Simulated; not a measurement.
Input:

Input:
```yaml
crystal:
  periodic: [false, false, false]
  atoms:
    - {symbol: Si, position_ang: [0.28344064, 0.30471263, 0.59046993]}
    - {symbol: F, position_ang: [1.03207766, 1.44351801, -0.14563200]}
    - {symbol: Cl, position_ang: [-0.77981577, -1.01515524, -0.40917007]}
basis:
  gaussian:
    orbitals: def2-TZVPD
hamiltonian:
  xc: {name: wB97M-V}
total_charge: 1
magnetization: {spin_polarized: true, initial_magnetization: 1}
output: {forces: true}
```

Problem. What final total energy does it print?

Solution. -849.26013 Eh (wB97M-V/def2-TZVPD). The basis has 129 functions.
